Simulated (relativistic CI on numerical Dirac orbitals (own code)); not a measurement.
**Fl11+: sensitivity of the levels to the model**

Base calculation: Dirac-Coulomb-Breit CI, KLI orbitals optimised for each configuration, model QED (radiative potential, 1s self-energy scaled to tabulated hydrogen-like ionisation energies up to Z = 110 and extrapolated), unscaled Slater integrals.

CI space (outside the closed core [Xe] 4f14 5d10 5f14 6s2): 6p⁶6d³, 6p⁶6d²7s, 6p⁶6d²6f, 6p⁶6d²7p, 6p⁵6d⁴, 6p⁶6d7s7p, 6p⁶6d6f7s, 6p⁶6d²6g, 6p⁶6d²7d, 6p⁶6d²5g, 6p⁶6d7s², 6p⁶6f7s², 6p⁶7s²7p, 6p⁶6g7s², 6p⁶7s²7d, 6p⁶6d6f², 6p⁶6f²7s, 6p⁶6f³, 6p⁶6f²7p, 6p⁶6f²6g, 6p⁶6f²7d, 6p⁶6d5g², 6p⁶5g²7s, 6p⁶5g²6f, 6p⁶5g²7p, 6p⁶5g²6g, 6p⁶5g²7d, 6p⁶6d7p², 6p⁶7s7p², 6p⁶6f7p², 6p⁶7p³, 6p⁶6g7p², 6p⁶7p²7d, 6p⁶6d5g7s, 6p⁶5g7s², 6p⁶5g6f7s, 6p⁶5g7s7p, 6p⁶5g6g7s, 6p⁶5g7s7d. Double excitations out of closed p, d and f shells are left out; levels of such configurations are missing from the list, as are those of other unlisted configurations, and high levels can miss mixing partners. These lack a partner that the ground configuration has and come out too high: 6p⁶6d²5g.

The lowest level and the first level of each name with at least 55 % of one term (blank where a level has no safe partner in the second run):

| Level | Base (cm⁻¹) | Shift (cm⁻¹) |
| --- | --- | --- |
| 6p⁶6d³ ⁴F3/2 | 0.0 | 0.0 |
| 6p⁶6d³ ⁴F5/2 | 38819.8 | -1004.4 |
| 6p⁶6d³ ⁴P1/2 | 50804.1 | +1084.6 |
| 6p⁶6d³ ⁴F7/2 | 88388.3 | -648.2 |
| 6p⁶6d³ ²P1/2 | 99016.0 | +2439.2 |
| 6p⁶6d³ ²H11/2 | 105070.0 | -282.6 |
| 6p⁶6d³ ²F7/2 | 113673.6 | +1733.9 |
| 6p⁶6d³ ²D3/2 | 130668.0 | +3595.1 |
| 6p⁶6d²7s ⁴F3/2 | 189800.5 | -2150.2 |
| 6p⁶6d²7s ⁴P1/2 | 217417.8 | -1023.1 |
| 6p⁶6d²7s ⁴F7/2 | 236102.0 | -2177.6 |
| 6p⁶6d²7s ⁴P3/2 | 247896.4 | -1613.7 |
| 6p⁶6d²7s ²G7/2 | 260925.7 | -1506.0 |
| 6p⁶6d²7s ²P1/2 | 266791.1 | -2387.1 |

At this charge energies of transitions that change n are usually good to better than 1 %, and those within a shell (Δn = 0) to a few per cent. Terms inside the open d or f shell come out 10 to 20 % too wide with unscaled integrals. Levels and lines within the n = 5 or 6 shells can be off by up to 10 % or somewhat more, and those that change n by about 2 %, since core polarisation is missing.

Question: One thing was changed in a second run, which moved the levels as shown. Which?
A. QED terms removed
B. Breit term removed
C. valence Slater integrals scaled by 0.9
D. configuration mixing switched off
E. one mean potential for all configurations

Answer: D. Configuration mixing switched off. Without mixing, levels that were pushed by configurations of the same parity and J return to their single-configuration places.

LS names give the leading component of a level, which can be under half, so a name can repeat, a term be missing and a line seem to break the LS rules.

Cost: of two timed runs behind this, the shorter took 8 s of wall time and the longer 8.1 s, on one thread of Intel Xeon Platinum 8375C (Ice Lake). The hosts were shared with other jobs, which can slow a run.
